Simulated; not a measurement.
Ionisation ladder of californium, from Cf LXXXIX to Cf XCVIII. Each ion is in the ground configuration listed by NIST, and IE = E(next ion) - E(this ion), with E = 0 for the bare nucleus. All-electron calculation, scalar-relativistic Kohn-Sham, PBE, spin-unpolarised, spherical densities, point nucleus. Program: a radial shooting solver on a logarithmic mesh with Libxc functionals.

| species | configuration | E (hartree) | IE, Delta-SCF (eV) | IE, NIST (eV) | kind | error (eV) |
|---|---|---|---|---|---|---|
| Cf LXXXIX | [Ne] | -21020.1211 | 30386 | 29000 | theory | +1385.9 |
| Cf XC | [He] 2s2 2p5 | -19903.4590 | 30876 | 29500 | theory | +1375.7 |
| Cf XCI | [He] 2s2 2p4 | -18768.7971 | 31367 | 30000 | theory | +1367.2 |
| Cf XCII | [He] 2s2 2p3 | -17616.0749 | 31860 | 30500 | theory | +1359.7 |
| Cf XCIII | [He] 2s2 2p2 | -16445.2532 | 32352 | 36500 | theory | -4147.6 |
| Cf XCIV | [He] 2s2 2p1 | -15256.3251 | 32844 | 37100 | theory | -4256.1 |
| Cf XCV | [He] 2s2 | -14049.3337 | 38164 | 37900 | theory | +264.2 |
| Cf XCVI | [He] 2s1 | -12646.8248 | 38611 | 38444 | theory | +167.3 |
| Cf XCVII | [He] | -11227.9039 | 151872 | 150593 | theory | +1278.5 |
| Cf XCVIII | 1s1 | -5646.7280 | 153655 | 153124 | theory | +531.3 |

Reference values: NIST Atomic Spectra Database (exp. = measured, semi-emp. = semi-empirical, theory = theoretical value adopted there). Errors are taken from the NIST values before rounding. The ionisation energy per charge of the ion left behind rises most, in proportion, at Cf XCVII ([He]), from 402.20 to 1565.7 eV. Spin polarisation and multiplet splitting are left out, so open shells lie too high by an amount that depends on their filling. Spin-orbit splitting is averaged out at the scalar-relativistic level. Nuclear size, the Breit interaction and QED, all absent here, shift the 1s and 2s values of heavy ions.

Beside tabulated values, note that spin-unpolarised runs miss the spin-polarisation part of the exchange energy of open shells, and scalar-relativistic runs lack spin-orbit coupling.

Run times: 10 timed runs behind this took 0.02 to 0.05 s of wall time each (median 0.04 s), on one thread (processor not recorded).
